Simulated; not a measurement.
Fractional charge and spin in the 7s shell of dubnium: the spin-up occupation runs from 0 to 1 and the spin-down occupation from 0 to 1; the fullest corner is Db, [Rn] 5f14 6d(up 1.5, down 1.5) 7s(up 1, down 1). Calculated with a radial shooting solver on a logarithmic mesh with Libxc functionals: scalar-relativistic Kohn-Sham, r2SCAN, spin-polarised, spherical densities, finite nucleus; meta-GGA in the generalised Kohn-Sham scheme; Fermi nuclear charge, rms radius of each element as measured or else 0.836 A^(1/3) + 0.57 fm. Energy (eV) above the fullest corner. The planes named below are the two flat planes that join the four corners, with an edge along up + down = one added electron.

\begin{tabular}{lrrrrr}
down \ up & 0 & 0.25 & 0.5 & 0.75 & 1 \\ \hline
0 & 25.520 & 20.871 & 16.603 & 12.721 & 9.208 \\
0.25 & 20.871 & 16.698 & 12.898 & 9.470 & 6.399 \\
0.5 & 16.603 & 12.898 & 9.552 & 6.564 & 3.926 \\
0.75 & 12.721 & 9.470 & 6.564 & 4.009 & 1.796 \\
1 & 9.208 & 6.399 & 3.926 & 1.796 & 0.000 \\
\end{tabular}

Corners above the fullest one (they belong to Db+ and the next ion): (up 1, down 0) 9.208 eV, (up 0, down 1) 9.208 eV, (up 0, down 0) 25.520 eV. With half an added electron in each spin the energy lies 0.344 eV from the planes, and with half an added electron in spin up alone -0.761 eV. The planes are only a guide here: the flat-plane condition holds for ground states with one frontier orbital, while this shell lies below other occupied shells, so the corners above the fullest one are inner-hole states and not the ground states of those ions.

Run times: 15 timed runs behind this needed 0.25 to 0.28 s of wall time each (median 0.26 s), on one thread (processor not recorded).
